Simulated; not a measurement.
Consider the redistribution: `C=N[BH][AlH][NH2]` + `C#[C][GeH2][F]` → `[NH2][AlH][GeH2][F]` + `C#CBN=C`.

Computed with an electronic-structure code on PBE0-D4/def2-TZVP structures; ΔE is electronic, products minus reactants. CBS: MP2 limit from def2 TZ/QZ plus the TZ coupled-cluster correction, frozen cores. DFT in def2-TZVPP. For Ge outer-core shells are correlated without core-valence functions, which leaves a few kJ/mol of doubt a bond. Scalar relativity is left out up to krypton. One conformer a species, not always the lowest.

`C=N[BH][AlH][NH2]`:

Cartesian coordinates in Å:
```
C 0.420 0.590 -2.156
N -0.261 -0.154 -1.422
B -0.966 -0.931 -0.585
Al -0.545 -0.657 1.485
N 0.689 0.543 1.912
H 1.391 0.271 -2.540
H 0.064 1.582 -2.442
H -1.757 -1.697 -1.062
H -1.217 -1.413 2.714
H 1.202 1.100 1.247
H 0.980 0.768 2.849
```

`C#[C][GeH2][F]`:

```xyz
7

C    -1.261    1.526   -0.395
C    -0.499    0.625   -0.149
Ge    0.720   -0.759    0.265
F     0.200   -2.165   -0.611
H    -1.939    2.318   -0.618
H     2.124   -0.424   -0.242
H     0.655   -1.122    1.750
```

`[NH2][AlH][GeH2][F]`:

Cartesian coordinates in Å:
```
N 1.288 -0.012 1.421
Al 0.911 0.599 -0.187
Ge -1.294 -0.201 -1.010
F -1.896 -1.204 0.312
H 0.667 -0.618 1.935
H 2.121 0.177 1.954
H 1.917 1.549 -0.955
H -1.307 -1.139 -2.238
H -2.406 0.849 -1.231
```

`C#CBN=C`:

Cartesian coordinates in Å:
```
C -0.424 1.400 2.212
C -0.376 1.069 1.053
B -0.338 0.698 -0.426
N 0.151 -0.505 -0.827
C 0.592 -1.597 -1.209
H -0.465 1.690 3.236
H -0.733 1.449 -1.270
H -0.058 -2.472 -1.313
H 1.650 -1.732 -1.455
```

Task: Is it downhill or uphill in electronic energy at CCSD(T)/CBS, and by how much? (Best estimate.)

Result: the program gave: Downhill: ΔE = -15.2 kcal/mol.

Task: What do these levels give: r2SCANh-D4, BHLYP-D4, PBE-QIDH, BLYP, r2SCAN, CAM-B3LYP, LC-ωPBE, MP2/def2-TZVPP, CCSD/def2-TZVPP, MP2/def2-QZVPP, SCS-MP2/def2-QZVPP, MP2/CBS(def2)? (Estimate.)

Result: the program gave: r2SCANh-D4 -15.8, BHLYP-D4 -17.5, PBE-QIDH -15.5, BLYP -17.1, r2SCAN -15.7, CAM-B3LYP -17.2, LC-ωPBE -16.3, MP2/def2-TZVPP -14.1, CCSD/def2-TZVPP -14.6, MP2/def2-QZVPP -14.8, SCS-MP2/def2-QZVPP -14.9, MP2/CBS(def2) -15.4 kcal/mol.

Largest T1 diagnostic among the species: 0.017.

Leaving LDA and LC-ωPBE aside and taking each functional with its dispersion term where it has one, the values spread over 2.0 kcal/mol, from BHLYP-D4 to PBE-QIDH. In def2-TZVPP, CCSD(T) changes the Hartree–Fock value by +3.8 kcal/mol (the triples alone add +0.7 kcal/mol) and MP2 changes it by +3.6 kcal/mol.

Wall-clock times of runs on species here (7 to 11 atoms): LC-wPBE/def2-TZVPP single point (3 runs), 1.7 to 4.7 s each; PBE0-D4/def2-TZVPP single point (4 runs), 1.8 to 4.7 s each; r2SCANh-D4/def2-TZVPP single point (4 runs), 2.6 to 6.5 s each; MP2/def2-QZVPP single point (4 runs), 15 to 42 s each; CCSD(T)/def2-TZVPP single point (4 runs), 54 s to 2.1 min each; PBE0-D4/def2-TZVP vibrational analysis (4 runs), 69 s to 3.9 min each. They ran on 2 to 4 threads of Intel Xeon at 2.7 GHz (where recorded). Some hosts were shared, and the program was a development build.
